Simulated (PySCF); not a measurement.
A species of formula C9H9N has this rotational fingerprint, computed with PBE0-D3(BJ)/def2-SVP geometry optimisation, gas phase (PySCF):

* Rotational constants: A = 2216, B = 1159, C = 864.3 MHz
* Dipole components: |μa| = 4.00 D, |μb| = 0.92 D, |μc| = 0.85 D
* Inertial defect: -79.45 u·Å²
* κ: -0.56

Task: Which candidate fits, each taken in the one conformer that was computed?
A. `[NH2:1][CH2:2][C:3]#[C:4][c:5]1[cH:6][cH:7][cH:8][cH:9][cH:10]1` with H–N1–C2–C3 58° and -58°
B. `[H]/[N:1]=[CH:2]\[c:3]1[cH:4][cH:5][cH:6][c:7]2[c:8]1[CH2:9][CH2:10]2` with N1–C2–C3–C4 180°
C. `[CH3:1][C@H:2]1[CH:3]=[CH:4][CH:5]=[CH:6][CH:7]=[C:8]1[C:9]#[N:10]` with C1–C2–C3–C4 -164°, C3–C4–C5–C6 -31°, C5–C6–C7–C8 32°, C1–C2–C8–C7 163°
D. `[N:1]#[C:2][CH2:3][CH2:4][c:5]1[cH:6][cH:7][cH:8][cH:9][cH:10]1` with C2–C3–C4–C5 65°, C3–C4–C5–C6 -88° (3-phenylpropionitrile)

Result: C. It is C[C@H]1C=CC=CC=C1C#N, an asymmetric top, point group C1. The candidates at the same level (rigid rotor, commonest isotopes):

| SMILES | A (MHz) | B (MHz) | C (MHz) | μa (D) | μb (D) | μc (D) | Δ (u·Å²) | point group | rotor |
| --- | --- | --- | --- | --- | --- | --- | --- | --- | --- |
| N#CCCc1ccccc1 | 2571 | 907.2 | 757.6 | 1.25 | 3.36 | 0.50 | -86.53 | C1 | asymmetric top |
| NCC#Cc1ccccc1 | 4548 | 550.6 | 493.9 | 1.00 | 0.46 | 0.02 | -5.88 | near Cs | near-prolate asymmetric top |
| [H]/N=C\c1cccc2c1CC2 | 2004 | 1389 | 829.2 | 2.96 | 0.10 | 0.00 | -6.44 | Cs | asymmetric top |
| C[C@H]1C=CC=CC=C1C#N | 2216 | 1159 | 864.3 | 4.00 | 0.92 | 0.85 | -79.45 | C1 | asymmetric top |

`N#CCCc1ccccc1` has B 22 % too low; `[H]/N=C\c1cccc2c1CC2` has B 20 % too high; `NCC#Cc1ccccc1` has A 105 % too high. No structure here is proved a minimum.

Timing: 4 timed runs behind this (PBE0-D3(BJ)/def2-SVP geometry optimisation; inputs of 19 atoms) took 88 s to 3.5 min of wall time each, on one thread of Intel Xeon at 2.7 GHz (where recorded). Some hosts were shared with other jobs, which can slow a run.
